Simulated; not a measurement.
Species: Ac3+. Configuration: [Rn].

Calculated with a radial shooting solver on a logarithmic mesh with Libxc functionals: Dirac Kohn-Sham, PBEsol, spin-unpolarised, spherical densities, point nucleus.

Energy parts (hartree):
total: -25778.3247
kinetic: 31090.6629
electron-nucleus: -66042.3396
Hartree: 9616.7827
exchange-correlation: -443.4307

Orbitals (lengths in bohr, moments of r in powers of bohr; r(max) is where P^2 peaks):
orbital,occ.,eigenvalue (hartree),<r^4>,<r^2>,r(max),<1/r>
1s1/2,2,-3927.705,2.329e-07,0.0002869,0.008603,116.0
2s1/2,2,-724.9577,0.00003216,0.004252,0.05101,29.11
2p1/2,2,-698.2207,0.00001859,0.002951,0.03672,29.01
2p3/2,4,-578.7951,0.00003336,0.004121,0.04527,21.93
3s1/2,2,-181.3343,0.001148,0.02750,0.1438,10.62
3p1/2,2,-169.2230,0.0009806,0.02480,0.1334,10.51
3p3/2,4,-141.9541,0.001503,0.03098,0.1505,8.647
3d3/2,4,-122.5861,0.0009607,0.02335,0.1160,8.551
3d5/2,6,-116.9619,0.001087,0.02501,0.1206,8.162
4s1/2,2,-45.63681,0.02381,0.1288,0.3209,4.541
4p1/2,2,-40.24573,0.02450,0.1291,0.3172,4.428
4p3/2,4,-33.25668,0.03636,0.1577,0.3508,3.783
4d3/2,4,-24.61459,0.03913,0.1588,0.3393,3.600
4d5/2,6,-23.31955,0.04374,0.1681,0.3492,3.463
4f5/2,6,-11.99105,0.05059,0.1666,0.2998,3.180
4f7/2,8,-11.66485,0.05347,0.1714,0.3042,3.129
5s1/2,2,-10.41677,0.4592,0.5709,0.6748,1.984
5p1/2,2,-8.38822,0.5664,0.6280,0.6975,1.870
5p3/2,4,-6.81602,0.8521,0.7697,0.7699,1.634
5d3/2,4,-3.86592,1.574,1.015,0.8439,1.404
5d5/2,6,-3.63840,1.783,1.079,0.8686,1.354
5f5/2,0,-0.77592,23.61,3.425,1.230,0.7891
5f7/2,0,-0.75678,25.79,3.581,1.256,0.7710
6s1/2,2,-2.27713,11.31,2.820,1.462,0.8314
6p1/2,2,-1.70689,18.08,3.529,1.605,0.7361
6p3/2,4,-1.44664,27.91,4.390,1.792,0.6479
6d3/2,0,-0.77980,98.71,8.085,2.338,0.4724
6d5/2,0,-0.75480,110.3,8.559,2.409,0.4581
7s1/2,0,-0.74300,248.6,13.41,3.265,0.3689
7p1/2,0,-0.58978,428.8,17.58,3.746,0.3216

The highest occupied level is 6p3/2 at -39.365 eV. For comparison, the ionisation energy in NIST's Atomic Spectra Database is 45 eV (semi-empirical). In exact Kohn-Sham theory the highest level is minus the ionisation energy, but local and semilocal functionals leave it too shallow, through self-interaction and a potential that decays too fast; potentials with the right tail come closer. Summed over all electrons, <r^2> = 51.93 bohr^2, which gives a Langevin (diamagnetic) susceptibility term of -41.1 x 10^-6 cm^3/mol.

Run time: the calculation behind this needed 0.24 s (wall time) on one thread (processor not recorded).
